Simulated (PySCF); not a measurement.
Constitutional and geometric isomers with formula C2H5NSi. Isolated molecules, 0 K electronic values unless said otherwise. One relaxed conformer stands for each flexible species; it need not be the lowest. Strings in code marks are SMILES. Quantity: electronic energy of isomers of C2H5NSi relative to `N#CC[SiH3]`. Level 1: PBE-D3(BJ)/def2-TZVP // B3LYP-D3(BJ)/def2-TZVP (PySCF). Level 2: B3LYP-D3(BJ)/def2-TZVP (PySCF). B3LYP has the VWN-RPA correlation part, as in Gaussian.

```csv
case,level 1 (kcal/mol),level 2 (kcal/mol)
`C#C[SiH2]N` (C–Si–N–H torsion 72°),9.5,7.6
`C=CN=[SiH2]` (C–C–N–Si torsion 55°),25.3,28.1
`C[SiH]=C=N`,26.8,33.5
`NC#C[SiH3]`,27.3,withheld
`C#CN[SiH3]`,28.2,27.3
`CN=C=[SiH2]`,34.5,39.3
`C1=[SiH]CN1`,35.6,45.4
`C=NC=[SiH2]` (C–N–C–Si torsion 180°),40.0,44.5
```

Problem. Fit level 2 = a + b·x to the 7 complete rows by least squares, with x = level 1 in kcal/mol. Give a, b and the rms residual, and predict the withheld value.

Solution. Means of the 7 rows: x̄ = 28.557, ȳ = 32.243 kcal/mol. Σ(x − x̄)² = 592.86 and Σ(x − x̄)(y − ȳ) = 757.53, so b = 1.278 and a = ȳ − b·x̄ = -4.25 kcal/mol. The rms residual is 2.82 kcal/mol. At x = 27.3 the line gives 30.6 kcal/mol. The run for `NC#C[SiH3]` gave 28.4 kcal/mol, so the line is off by 2.2 kcal/mol, within twice the rms residual.

Codes: PySCF.
